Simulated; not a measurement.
C$_{2}$H$_{4}$Cl$_{2}$Sn (`C=[CH][SnH]([Cl])[Cl]`). Total charge 0; spin multiplicity 1. Sn: def2 effective core potential.

Cartesian coordinates in Å:
```
C -0.572 1.476 0.560
C -0.401 0.694 -0.497
Sn 0.331 -1.271 -0.299
Cl 0.835 -1.550 1.953
Cl 2.335 -1.443 -1.465
H -0.347 1.144 1.569
H -0.942 2.492 0.456
H -0.625 1.054 -1.498
H -0.615 -2.596 -0.778
```

List the harmonic frequencies (cm⁻¹, unscaled) at PBE0-D4/def2-TZVP. (Best estimate.)

The program gave: 60, 101, 110, 140, 292, 368, 376, 471, 540, 571, 591, 1003, 1011, 1029, 1266, 1433, 1664, 1975, 3133, 3172, 3220.

Is this a minimum?

Yes, all 21 modes are real.

Give the ideal-gas thermochemistry at 298.15 K and 1 bar (rigid rotor, harmonic oscillator; point group C1, symmetry number 1).

Zero-point energy 134.7 kJ/mol; H(298) − E = 157.6 kJ/mol; entropy 381.9 J/(mol·K), of which translation 176.0, rotation 121.5, vibration 84.4; G(298) − E = 43.7 kJ/mol. Modes under 100 cm⁻¹ are hindered rotations or soft bends, so the harmonic entropy is rough.

Wall times of runs on this molecule (9 atoms): PBE0-D4/def2-TZVP relaxation, 35 s; PBE0-D4/def2-TZVP vibrational analysis, 2.5 min. They ran on 4 threads of Arm Neoverse V2. The hosts were shared, and the program was a development build.
